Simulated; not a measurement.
Gas-phase electronic energies from the program, PBE0-D4/def2-TZVP geometries. CCSD(T)/CBS adds triple-zeta CCSD(T) − MP2 to the extrapolated MP2 energy (def2 sets, frozen cores). This one scheme is used for every species. Each species was taken in one conformer, which may not be the lowest.

Reaction (hydrogenolysis of the Si–C bond): `C[Si@@H](Cl)S[Si@@H](F)Cl` + H₂ → `F[SiH](Cl)S[SiH2]Cl` + CH₄

```json
{"species": "`C[Si@@H](Cl)S[Si@@H](F)Cl`", "HF/def2-QZVPP energy (Eh)": "-2035.05591"}
{"species": "H₂", "HF/def2-QZVPP energy (Eh)": "-1.13348"}
{"species": "`F[SiH](Cl)S[SiH2]Cl`", "HF/def2-QZVPP energy (Eh)": "-1995.98620"}
{"species": "CH₄", "HF/def2-QZVPP energy (Eh)": "-40.21664"}
```

Task: Work out ΔE.

Result: ΔE = (-1995.98620) + (-40.21664) − (-2035.05591) − (-1.13348) = -0.01345 Eh = -0.37 eV. CCSD(T)/CBS gives -0.09 eV.

Largest T1 diagnostic among the species: 0.011.

The D4 term adds +0.12 eV with B3LYP and +0.06 eV with PBE0; it sums over pairs of atoms, weighted by their polarisabilities, and B3LYP, whose exchange is more repulsive, gets the larger term. In def2-TZVPP, CCSD(T) changes the Hartree–Fock value by +0.25 eV (the triples alone add +0.05 eV) and MP2 changes it by +0.32 eV.

B3LYP here is the variant with VWN-RPA as its local correlation; programs differ in this.

Wall-clock times of runs on species here (2 to 12 atoms): PBE0-D4/def2-TZVP vibrational analysis (2 runs), 0.15 to 1.7 s each on 2 threads; PBE0-D4/def2-TZVP relaxation (4 runs), 0.15 to 25 s each on 2 threads, plus one NVIDIA H100 GPU for 2 of the runs. The processor was AMD EPYC 7R13 (where recorded). Some hosts and some GPUs were shared, so the times are rough. The program was a development build.
